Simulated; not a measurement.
The structure below was handed to an optimiser as a first guess. [AlH3]+ (intended: bonds Al1–H2, Al1–H3, Al1–H4), all coordinates scaled by 1.25.

```xyz
4

Al     0.0000     0.0000     0.0000
H      0.8304    -0.5408     1.6684
H     -0.3893     1.8726    -0.3278
H     -0.4411    -1.3319    -1.3406
```
Charge +1, spin multiplicity 2.

Method: frozen-core MP2/cc-pVDZ, unrestricted.

After 10 energy evaluations the energy has fallen by 42.9 kcal/mol and the intended bonds are there. Against the start: Newly counted as bonds: Al1–H2 (1.94 → 1.67 Å), Al1–H3 (1.94 → 1.55 Å), Al1–H4 (1.94 → 1.67 Å). The end point (C2v): minimum.

Final geometry:
```xyz
4

Al    -0.0654     0.3140    -0.0552
H      0.5516    -0.8544     0.9693
H     -0.3752     1.8064    -0.3154
H     -0.1111    -1.2661    -0.5987
```

Another start of this set ends 2.83 kcal/mol lower at this level (an AlH2 unit with the third H only loosely attached; that end against this one: Al–H 1.55/2.19 against 1.55/1.67 Å; sorted bond angles differing by up to 53°, perhaps another electronic state; C2v). At the end point <S²> of the reference = 0.78. Bonds are judged by distance (1.2 times the sum of covalent radii, 1.32 for bridging hydrogen, 1.5 where pieces are held stiffly; atoms across a flat four-ring of two O, N, S or halogen bridges, and doubly bridged s-block atoms, are not joined).
